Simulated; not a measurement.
Reactions of CH$_{8}$O$_{2}$Si$_{2}$ (`CO[SiH2][SiH2]O`).

Isolated molecules relaxed with PBE0-D4/def2-TZVP; ΔE leaves out vibrations. CBS: MP2 limit from def2 TZ/QZ plus the TZ coupled-cluster correction, frozen cores. This one scheme is used for every species. Double bonds are as drawn, so ΔE can hold a change between cis and trans. DFT in def2-TZVPP. For Se outer-core shells are correlated without core-valence functions, which leaves a few kJ/mol of doubt a bond. Scalar relativity is left out up to krypton. Each species was taken in one conformer, which may not be the lowest.

```csv
reaction,ωB97M-V (kcal/mol),r2SCAN-D4 (kcal/mol),CCSD(T)/CBS(def2) (kcal/mol)
`CO[SiH2][SiH2]O` + `O[SiH](F)[SeH]` → `CO[SiH2][SeH]` + `O[SiH2][SiH](O)F`,1.1,1.6,1.2
`CO[SiH2][SiH2]O` + HCl → `O[SiH2][SiH2]Cl` + CH₃OH,-3.6,-3.9,-3.3
`CO[SiH2][SiH2]O` + `F[SiH]([SiH3])S` → `O[SiH2][SiH]([SiH3])S` + `CO[SiH2]F`,-9.0,-8.9,-9.5
`CO[SiH2][SiH2]O` + `O[SiH2][SiH2]Cl` → `CO[SiH2][SiH2]Cl` + `O[SiH2][SiH2]O`,-0.6,-0.2,-0.5
`CO[SiH2][SiH2]O` + `O/C=[CH]\[AlH2]` → `CO[SiH2][AlH2]` + `O/C=C/[SiH2]O`,1.1,1.8,0.5
`CO[SiH2][SiH2]O` + `N[Si](O)(F)F` → `O[SiH2]N[Si](O)(F)F` + `CO[SiH3]`,-22.9,-20.8,-21.8
`CO[SiH2][SiH2]O` + `S[SiH2]Cl` → `CO[SiH2]S[SiH2]Cl` + silanol,-22.0,-20.5,-21.4
`CO[SiH2][SiH2]O` + `[OH][AlH2]` → `O[SiH2][O][AlH2]` + `CO[SiH3]`,-36.3,-34.4,-35.7
`CO[SiH2][SiH2]O` + `C=CCCO` → `CO[SiH](O)[SiH2]O` + `C=CCC`,-45.2,-45.2,-45.9
`CO[SiH2][SiH2]O` + NH₃ → `CO[SiH2]N` + silanol,-20.6,-18.3,-19.3
```

Largest T1 diagnostic: 0.013, for `O/C=[CH]\[AlH2]`.

Wall times of runs on species here (2 to 14 atoms): PBE0-D4/def2-TZVPP single point (28 runs), 0.2 to 6 s each on 2 to 4 threads, plus one NVIDIA H100 GPU for 4 of the runs; PBE0-D4/def2-TZVP vibrational analysis (20 runs), 1.5 s to 3.5 min each on 2 to 4 threads. They ran on various AMD EPYC, Arm Neoverse and Intel Xeon processors (where recorded). Some hosts and some GPUs were shared with other jobs. The program was a development build.
